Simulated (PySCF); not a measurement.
A PySCF script (with the pyscf-properties extension) for the NMR shieldings of SMILES CS(=O)(=O)[C@@H]1CC[AsH]C1, C$_{5}$H$_{11}$AsO$_{2}$S, on a PBE0-D3(BJ)/def2-SVP geometry:

```python
import basis_set_exchange as bse
import numpy as np
from pyscf import gto, dft
from pyscf.prop import nmr

atoms = """
C     2.695315   -0.845851   -0.784577
S     1.522908    0.500017   -0.762359
O     2.149428    1.611412   -0.048229
O     1.036589    0.689984   -2.130357
C     0.144898   -0.106539    0.254999
C    -0.570570   -1.276536   -0.443185
C    -2.077150   -1.158148   -0.254503
As   -2.515164    0.764190   -0.414513
C    -0.791768    1.089556    0.503205
H     3.523891   -0.486798   -1.409658
H     3.044753   -1.039667    0.237113
H     2.237085   -1.734693   -1.235864
H     0.627953   -0.413095    1.196307
H    -0.185883   -2.243652   -0.079003
H    -0.350542   -1.217291   -1.521711
H    -2.392724   -1.472053    0.753946
H    -2.638061   -1.764001   -0.980425
H    -1.917822    0.894773   -1.813395
H    -1.003600    1.181597    1.578113
H    -0.341117    2.044050    0.194396
"""
names = dict.fromkeys(["C", "S", "O", "As", "H"], "pcSseg-1")
basis = {el: gto.basis.parse(bse.get_basis(n, elements=[el], fmt="nwchem")) for el, n in names.items()}
mol = gto.M(atom=atoms, basis=basis, charge=0, verbose=0)
mf = dft.RKS(mol, xc="HYB_GGA_XC_MPW1PW")
mf.grids.level = 2
mf.grids.alignment = dft.numint.BLKSIZE   # the property module wants whole blocks of grid points
mf.conv_tol = 1e-9
mf.kernel()

calc = nmr.RKS(mf)   # GIAO
C = mf.mo_coeff
Co = C[:, mf.mo_occ > 0]
resp = mf.gen_response(singlet=True, hermi=2)
def vind(x):   # induced exchange potential for any number of trial vectors
    d = np.einsum("pi,xij,qj->xpq", C, 2 * x.reshape(-1, C.shape[1], Co.shape[1]), Co, optimize=True)
    return np.einsum("xpq,pi,qj->xij", resp(d - d.transpose(0, 2, 1)), C, Co, optimize=True).ravel()
mo1, _ = nmr.rhf.solve_mo1(calc, with_cphf=vind)
sigma = calc.kernel(mo1)
for i, s in enumerate(sigma):   # ppm
    w = np.linalg.eigvalsh((s + s.T) / 2)
    print("%2d %-2s iso %8.1f  s11 %8.1f  s22 %8.1f  s33 %8.1f" % (i, mol.atom_pure_symbol(i), w.mean(), *w))
```

Task: What does it print?

Result: 
```
 0 C  iso    140.5  s11    114.3  s22    122.5  s33    184.7
 1 S  iso    176.4  s11     19.9  s22    174.8  s33    334.6
 2 O  iso    122.7  s11     62.8  s22    100.5  s33    204.9
 3 O  iso    138.7  s11     67.2  s22    150.0  s33    198.9
 4 C  iso    114.7  s11     84.1  s22    111.8  s33    148.1
 5 C  iso    147.5  s11    115.8  s22    159.5  s33    167.3
 6 C  iso    155.5  s11    125.1  s22    167.6  s33    173.8
 7 As iso   1450.4  s11   1261.2  s22   1518.0  s33   1572.0
 8 C  iso    160.7  s11    127.2  s22    169.6  s33    185.3
 9 H  iso     28.5  s11     25.6  s22     26.0  s33     33.9
10 H  iso     29.1  s11     25.8  s22     26.6  s33     34.8
11 H  iso     28.8  s11     24.5  s22     28.7  s33     33.3
12 H  iso     28.3  s11     25.4  s22     26.5  s33     33.0
13 H  iso     29.1  s11     22.7  s22     28.3  s33     36.2
14 H  iso     29.2  s11     24.4  s22     28.7  s33     34.3
15 H  iso     29.9  s11     24.2  s22     27.6  s33     38.0
16 H  iso     29.4  s11     23.5  s22     26.7  s33     37.9
17 H  iso     27.8  s11     21.3  s22     24.7  s33     37.4
18 H  iso     29.7  s11     22.9  s22     28.0  s33     38.3
19 H  iso     28.5  s11     22.2  s22     28.4  s33     34.9
```

These numbers come from an equivalent density-fitted implementation of the same equations, which agrees with the script to about 0.01 ppm for H and up to a few tenths of a ppm for heavy atoms, so last digits may differ.

Relativistic effects, spin–orbit coupling among them, are left out; they matter for As and for the light atoms bonded to it.

Size and cost of the density-fitted run: 239 basis functions, 100 s wall time on 1 thread of an Arm Neoverse N1, shared host; peak memory 1.4 GiB.
